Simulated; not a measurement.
Consider the formal exchange of groups at the Sb–C bond: `C[CH2][SbH][SiH3]` + silanol → `[SiH3][SbH][SiH3]` + ethanol.

Calculated with an electronic-structure code (gas phase, PBE0-D4/def2-TZVP geometries, no zero-point term in ΔE). CBS: MP2 limit from def2 TZ/QZ plus the TZ coupled-cluster correction, frozen cores. DFT in def2-TZVPP. def2 core potentials past Kr. For Sb outer-core shells are correlated without core-valence functions, which leaves a few kJ/mol of doubt a bond. Each species was taken in one conformer, which may not be the lowest.

| level | ΔE (kJ/mol) |
| --- | --- |
| LDA (SPW92) | 74.2 |
| PBE-D4 | 77.2 |
| r2SCAN-D4 | 89.9 |
| BHLYP | 96.1 |
| RPA@PBE/def2-TZVPP | 99.4 |
| MP2/def2-SVP | 81.2 |
| CCSD/def2-SVP | 70.7 |
| MP2/def2-TZVPP | 109.0 |

Task: What does CCSD(T)/CBS give? (Best estimate.)

Result: Computed: +100.7 kJ/mol. The listed levels differ from it by -26.5, -23.5, -10.8, -4.6, -1.3, -19.5, -30.0, 8.3 kJ/mol.

Largest T1 diagnostic among the species: 0.013.

Leaving LDA and LC-ωPBE aside and taking each functional with its dispersion term where it has one, the values, not all of them listed here, spread over 21.9 kJ/mol, from PBE-D4 to B2PLYP. From BLYP to BHLYP (50 % exact exchange), in def2-TZVPP and without D4, ΔE moves by +5.2 kJ/mol.

CCSD(T)/CBS has its own doubt, a few kJ/mol and more with outer-core shells, so smaller differences from it don't rank the levels.

Wall times of runs on species here (6 to 13 atoms): PBE-D4/def2-TZVPP single point (4 runs), 1.1 to 2.5 s each; PBE0-D4/def2-TZVP vibrational analysis (4 runs), 22 s to 3.1 min each. They ran on 2 to 4 threads of Arm Neoverse V1 or Arm Neoverse V2 (where recorded). Some hosts were shared, so the times are rough. The program was a development build.
